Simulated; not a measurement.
Basis sets compared for [VO4]3- (VO4³⁻). Charge -3, multiplicity 1. Geometry r2SCAN-D4/def2-SVPD. The program on 4 threads of Intel Xeon on a shared host; times are rough, and most runs start from earlier orbitals.

```xyz
5

V     0.000    0.000    0.000
O     1.262    0.931   -0.764
O    -0.927   -0.833   -1.220
O    -1.047    1.067    0.898
O     0.713   -1.165    1.086
```

A multiply charged anion in the gas phase is held together partly by the finite basis. A triplet lies near this restricted singlet, and broken spin symmetry wasn't tried. At PBE-D4/def2-SVPD, PBE-D4/def2-TZVPD, PBE0-D4/def2-SVPD, PBE0-D4/def2-TZVPD the highest occupied level of the charge -3 singlet lies above zero (up to 9.43 eV). The electron is either unbound and held by the finite basis, or the level is raised by self-interaction error.

```csv
level,functions,energy (Eh),HOMO (eV),LUMO (eV),wall time
PBE-D4/def2-SVPD,126,-1243.9026,9.43,10.28,3.7 s
PBE0-D4/def2-SVPD,126,-1243.8172,8.21,10.77,5.5 s
```

(1) Estimate the rows for PBE-D4/def2-TZVPD (with forces), PBE0-D4/def2-TZVPD.

Answers

(1) 
```csv
level,functions,energy (Eh),HOMO (eV),LUMO (eV),wall time
PBE-D4/def2-TZVPD (with forces),208,-1244.3643,9.16,9.26,19 s
PBE0-D4/def2-TZVPD,208,-1244.2786,8.09,9.67,10 s
```
